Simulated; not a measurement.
Reaction (ligand exchange at the Si–O bond): `FCB(Cl)O[SiH3]` + `NB(N)O` → `NB(N)O[SiH3]` + `OB(Cl)CF`

Gas-phase electronic energies from the program, PBE0-D4/def2-TZVP geometries. CBS: MP2 limit from def2 TZ/QZ plus the TZ coupled-cluster correction, frozen cores. Functionals use def2-TZVPP. Each species was taken in one conformer, which may not be the lowest.

**Question.** Is it downhill or uphill in electronic energy at CCSD(T)/CBS, and by how much? (Best estimate.)

**Answer.** Computed: Uphill: ΔE = +1.1 kcal/mol.

**Question.** What do these levels give: PBE0-D4, ωB97X-V, B2PLYP, PBE0, HF/def2-QZVPP, SCS-MP2/def2-QZVPP? (An estimate is asked.)

**Answer.** Computed: PBE0-D4 0.5, ωB97X-V 0.7, B2PLYP 0.8, PBE0 0.4, HF/def2-QZVPP 1.3, SCS-MP2/def2-QZVPP 1.2 kcal/mol.

Largest T1 diagnostic among the species: 0.012.

Wall times of runs on species here: CCSD(T)/def2-TZVPP single point (4 runs), 74 s to 3.9 min each. They ran on 2 to 4 threads of Arm Neoverse V1 or Arm Neoverse V2 (where recorded). Some shared hosts; development build.
